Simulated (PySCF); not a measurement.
# Dipole response of At³⁺ (astatine, charge +3)

[Xe] 4f14 5d10 6s2 6p2, high-spin 3P determinant. Computed with PySCF 2.14 in def2-QZVPP with one added diffuse shell each of s, p, d, f type with the def2 core potential (60 electrons) (8s7p5d5f1g, 98 functions), with a scalar-relativistic core potential. Coupled (time-dependent) response in atomic units; α is the mean over directions.

```csv
method,mean α (bohr³),"α xx, yy, zz",C₆ (like pair),S(−4)
UHF,11.55,"11.31, 11.67, 11.67",80.53,24.71
PBE,11.25,"10.75, 11.50, 11.50",77.95,23.71
PBE0,11.26,"10.84, 11.46, 11.46",78.07,23.51
```

S(−4) is the Cauchy moment in α(ω) = α(0) + S(−4) ω² + …

Spin-orbit coupling is absent.

α(iu) at PBE0:

```
u (hartree)  α(iu) (bohr³)
          0          11.26
     0.0500          11.20
      0.100          11.03
      0.200          10.40
      0.300          9.535
      0.500          7.653
      0.750          5.750
       1.00          4.455
       1.50          2.965
       2.00          2.163
       3.00          1.321
       5.00         0.6358
```

For an ion, C₆ is the dispersion term alone; charge-induced terms of lower order in 1/R come first.

The components differ because the open shell of this determinant is not spherical; for a pure term their mean is the scalar polarisability.

Energies and moments cover only the electrons outside the core potential. Spin-orbit coupling is strong in this species (close to jj coupling), so the high-spin LS determinant is a model state, not a physical level.
